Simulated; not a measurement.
Isolated molecules relaxed with PBE0-D4/def2-TZVP; ΔE leaves out vibrations. CCSD(T)/CBS is the MP2 limit (def2-TZVPP, def2-QZVPP) plus CCSD(T) − MP2 in def2-TZVPP, frozen cores. This one scheme is used for every species. DFT in def2-TZVPP. B3LYP here is the variant with VWN-RPA as its local correlation; programs differ in this. One conformer a species, not always the lowest.

`BB(C)CC` + H₂O → `CCB(C)O` + BH₃  (formal hydrolysis of a B–B bond)

`BB(C)CC`:

Cartesian coordinates in Å:
```
B 0.538 -1.760 0.053
B 0.466 -0.162 -0.366
C 1.593 0.475 -1.264
C -0.712 0.770 0.104
C -1.599 0.297 1.249
H 1.153 -2.154 1.007
H -0.014 -2.615 -0.587
H 1.250 1.347 -1.829
H 2.107 -0.212 -1.940
H 2.356 0.841 -0.561
H -0.332 1.783 0.292
H -1.315 0.885 -0.813
H -1.028 0.193 2.175
H -2.421 0.990 1.450
H -2.042 -0.679 1.030
```

H₂O:

Z-matrix (Å, degrees):
```
O
H 1 0.960
H 1 0.960 2 105.1
```

`CCB(C)O`:

```xyz
14

C     0.054   -1.572   -1.156
C    -0.286   -0.805    0.115
B     0.094    0.728    0.143
C    -0.099    1.610    1.427
O     0.626    1.339   -0.953
H    -0.455   -1.151   -2.030
H    -0.244   -2.621   -1.098
H     1.129   -1.559   -1.361
H    -1.363   -0.876    0.321
H     0.180   -1.285    0.985
H    -0.090    2.680    1.209
H     0.727    1.413    2.122
H    -1.015    1.363    1.970
H     0.744    0.737   -1.694
```

BH₃:

Z-matrix (Å, degrees):
```
B
H 1 1.193
H 1 1.193 2 120.0
H 1 1.193 2 120.0 3 180.0
```

| level | ΔE (kJ/mol) |
| --- | --- |
| PBE-D4 | -137.9 |
| r2SCAN-D4 | -148.2 |
| PBE0-D4 | -143.0 |
| B3LYP-D4 | -151.3 |
| PBE | -139.5 |
| B3LYP | -153.9 |
| MP2/CBS(def2) | -153.2 |
| CCSD/CBS(def2) | -150.2 |

Task: What does CCSD(T)/CBS give? (An estimate is asked.)

Result: the program gave: -149.8 kJ/mol. The listed levels differ from it by 11.9, 1.6, 6.8, -1.5, 10.3, -4.1, -3.4, -0.4 kJ/mol.

Largest T1 diagnostic among the species: 0.011.

In def2-TZVPP, CCSD(T) changes the Hartree–Fock value by +12.6 kJ/mol (the triples alone add +0.4 kJ/mol) and MP2 changes it by +9.1 kJ/mol. From PBE to PBE0 (25 % exact exchange), in def2-TZVPP and without D4, ΔE moves by −5.1 kJ/mol.

CCSD(T)/CBS has its own doubt, a few kJ/mol and more with outer-core shells, so smaller differences from it don't rank the levels.

Wall-clock times of runs on species here (3 to 15 atoms): PBE-D4/def2-TZVPP single point (4 runs), 0.25 to 4.2 s each on 2 to 4 threads; B3LYP-D4/def2-TZVPP single point (4 runs), 0.25 to 9 s each on 2 to 4 threads; CCSD(T)/def2-QZVPP single point (2 runs), 1.4 to 4.6 s each on 2 threads; PBE0-D4/def2-TZVP vibrational analysis (3 runs), 0.8 s to 3.1 min each on 2 to 4 threads; PBE0-D4/def2-TZVP relaxation (4 runs), 0.8 to 43 s each on 2 to 4 threads; CCSD(T)/def2-TZVPP single point (4 runs), 0.3 s to 16 min each on 2 to 4 threads. They ran on Arm Neoverse V1 or Arm Neoverse V2 (where recorded). Some hosts were shared with other jobs. The program was a development build.
